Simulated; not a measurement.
The numbers below are computed, except where a source is named.
The actinium ion Ac4+, configuration [Hg] 6p5.

Code: a radial shooting solver on a logarithmic mesh with Libxc functionals. Model: Dirac Kohn-Sham, PBE, spin-unpolarised, spherical densities, finite nucleus; open shells fill j = l - 1/2 first; Fermi nuclear charge, rms radius 5.6697 fm.

Energy parts (hartree):
| part | energy |
|---|---|
| total | -25770.5492 |
| kinetic | 30999.0792 |
| electron-nucleus | -65896.1313 |
| Hartree | 9575.8145 |
| exchange-correlation | -449.3115 |

Orbitals (lengths in bohr, moments of r in powers of bohr; r(max) is where P^2 peaks; r(90%) holds 90 % of the orbital's charge):
orbital  occ.  eigenvalue (hartree)      <r>   <1/r>  r(90%)    r(max)
1s1/2       2             -3924.543  0.01434   115.6  0.0265  0.008617
2s1/2       2             -724.8514  0.05946   29.03  0.0938   0.05105
2p1/2       2             -698.8028  0.04833   29.00  0.0815   0.03672
2p3/2       4             -579.3866  0.05815   21.93  0.0945   0.04527
3s1/2       2             -181.6886   0.1547   10.60   0.228    0.1439
3p1/2       2             -169.7312   0.1455   10.51   0.220    0.1334
3p3/2       4             -142.4649   0.1632   8.649   0.244    0.1504
3d3/2       4             -123.0856   0.1410   8.552   0.219    0.1160
3d5/2       6             -117.4593   0.1463   8.163   0.226    0.1206
4s1/2       2             -46.09835   0.3376   4.534   0.484    0.3210
4p1/2       2             -40.74319   0.3365   4.426   0.488    0.3172
4p3/2       4             -33.75857   0.3723   3.785   0.538    0.3507
4d3/2       4             -25.10537   0.3709   3.600   0.550    0.3393
4d5/2       6             -23.81012   0.3819   3.464   0.566    0.3491
4f5/2       6             -12.47205   0.3760   3.181   0.586    0.2999
4f7/2       8             -12.14578   0.3816   3.129   0.595    0.3043
5s1/2       2             -10.88035   0.7149   1.981    1.01    0.6752
5p1/2       2              -8.86091   0.7476   1.869    1.07    0.6977
5p3/2       4              -7.29264   0.8273   1.635    1.18    0.7697
5d3/2       4              -4.33637   0.9423   1.406    1.38    0.8433
5d5/2       6              -4.10835   0.9714   1.356    1.42    0.8676
5f5/2       0              -1.20302    1.568  0.8319    2.48     1.205
5f7/2       0              -1.18151    1.597  0.8157    2.52     1.228
6s1/2       2              -2.70704    1.572  0.8417    2.22     1.455
6p1/2       2              -2.12430    1.740  0.7521    2.48     1.590
6p3/2       3              -1.84814    1.928  0.6674    2.74     1.764
6d3/2       0              -1.12953    2.499  0.5084    3.60     2.234
6d5/2       0              -1.09914    2.564  0.4948    3.69     2.297
7s1/2       0              -1.03778    3.247  0.3980    4.52     3.118
7p1/2       0              -0.85989    3.628  0.3562    5.06     3.490
7p3/2       0              -0.78808    3.910  0.3292    5.44     3.784

The highest occupied level is 6p3/2 at -50.290 eV. The electron density at the nucleus is 4.846e+06 e/bohr^3. For comparison, the ionisation energy in NIST's Atomic Spectra Database is 55 eV (theoretical). In exact Kohn-Sham theory the highest level is minus the ionisation energy, but local and semilocal functionals leave it too shallow, through self-interaction and a potential that decays too fast; potentials with the right tail come closer. The density falls to 0.001 e/bohr^3 at r = 3.53 bohr. Summed over all electrons, <r^2> = 46.29 bohr^2, which gives a Langevin (diamagnetic) susceptibility term of -36.7 x 10^-6 cm^3/mol.

Beside tabulated values, note that spin-unpolarised runs miss the spin-polarisation part of the exchange energy of open shells.

Run time: the run behind this took 0.19 s on one thread (processor not recorded).
